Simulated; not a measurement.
Reactions of `Cl[SiH2]O[SiH](Cl)Cl`.

Calculated with an electronic-structure code (gas phase, PBE0-D4/def2-TZVP geometries, no zero-point term in ΔE). CBS: MP2 limit from def2 TZ/QZ plus the TZ coupled-cluster correction, frozen cores. This one scheme is used for every species, atoms too. DFT in def2-TZVPP. Open shells (•) are unrestricted, without spin–orbit coupling. Spin–orbit coupling would lower the free atoms: a little for Cl, O, Si. Each species was taken in one conformer, which may not be the lowest.

```json
{"reaction": "`Cl[SiH2]O[SiH](Cl)Cl` + H₂O → `O[SiH2]O[SiH](Cl)Cl` + HCl", "ωB97X-V (eV)": "-0.07", "ωB97M-V (eV)": "-0.07", "CCSD(T)/CBS(def2) (eV)": "-0.04"}
{"reaction": "`Cl[SiH2]O[SiH](Cl)Cl` → `[SiH3]O[Si](Cl)(Cl)Cl`", "ωB97X-V (eV)": "0.13", "ωB97M-V (eV)": "0.13", "CCSD(T)/CBS(def2) (eV)": "0.14"}
{"reaction": "`Cl[SiH2]O[SiH](Cl)Cl` + H₂ → `[SiH3]O[SiH](Cl)Cl` + HCl", "ωB97X-V (eV)": "0.88", "ωB97M-V (eV)": "0.91", "CCSD(T)/CBS(def2) (eV)": "0.90"}
{"reaction": "`Cl[SiH2]O[SiH](Cl)Cl` + `O[SiH](O)F` → `O[SiH](F)O[SiH2]Cl` + `O[SiH](Cl)Cl`", "ωB97X-V (eV)": "-0.06", "ωB97M-V (eV)": "-0.07", "CCSD(T)/CBS(def2) (eV)": "-0.05"}
{"reaction": "`Cl[SiH2]O[SiH](Cl)Cl` + `N[Si](F)(F)Cl` → `F[Si](F)(Cl)N[SiH2]Cl` + `O[SiH](Cl)Cl`", "ωB97X-V (eV)": "0.51", "ωB97M-V (eV)": "0.50", "CCSD(T)/CBS(def2) (eV)": "0.52"}
{"reaction": "`Cl[SiH2]O[SiH](Cl)Cl` + `C[Si](F)(F)F` → `F[Si](F)(F)[SiH](Cl)Cl` + `CO[SiH2]Cl`", "ωB97X-V (eV)": "2.60", "ωB97M-V (eV)": "2.72", "CCSD(T)/CBS(def2) (eV)": "2.72"}
{"reaction": "`Cl[SiH2]O[SiH](Cl)Cl` + CH₃NH₂ → `N[SiH](Cl)Cl` + `CO[SiH2]Cl`", "ωB97X-V (eV)": "0.67", "ωB97M-V (eV)": "0.67", "CCSD(T)/CBS(def2) (eV)": "0.72"}
{"reaction": "`Cl[SiH2]O[SiH](Cl)Cl` → 3 Cl• + 3 H• + O• + 2 Si•", "ωB97X-V (eV)": "32.87", "ωB97M-V (eV)": "32.84", "CCSD(T)/CBS(def2) (eV)": "32.80"}
{"reaction": "`Cl[SiH2]O[SiH](Cl)Cl` + `C=CCN` → `C=CCN[SiH2]Cl` + `O[SiH](Cl)Cl`", "ωB97X-V (eV)": "0.41", "ωB97M-V (eV)": "0.40", "CCSD(T)/CBS(def2) (eV)": "0.44"}
{"reaction": "`Cl[SiH2]O[SiH](Cl)Cl` + `O[SiH2]CCl` → `O[SiH](Cl)O[SiH2]Cl` + `ClC[SiH2]Cl`", "ωB97X-V (eV)": "-0.22", "ωB97M-V (eV)": "-0.22", "CCSD(T)/CBS(def2) (eV)": "-0.22"}
```

Largest T1 diagnostic: 0.012, for Si•.

Wall-clock times of runs on species here (2 to 14 atoms): PBE0-D4/def2-TZVPP single point (22 runs), 0.05 to 17 s each on 2 to 4 threads, plus one NVIDIA H100 GPU for 7 of the runs; wB97X-V/def2-TZVPP single point (22 runs), 0.15 to 51 s each on 2 to 4 threads, plus one NVIDIA H100 GPU for 7 of the runs; CCSD(T)/def2-TZVPP single point (22 runs), 0.1 s to 1.7 min each on 2 to 4 threads, plus one NVIDIA H100 GPU for 11 of the runs; PBE0-D4/def2-TZVP vibrational analysis (15 runs), 0.15 s to 4 min each on 2 to 4 threads, plus one NVIDIA H100 GPU for 2 of the runs. They ran on various AMD EPYC, Arm Neoverse and Intel Xeon processors (where recorded). Some hosts and some GPUs were shared, and the program was a development build.
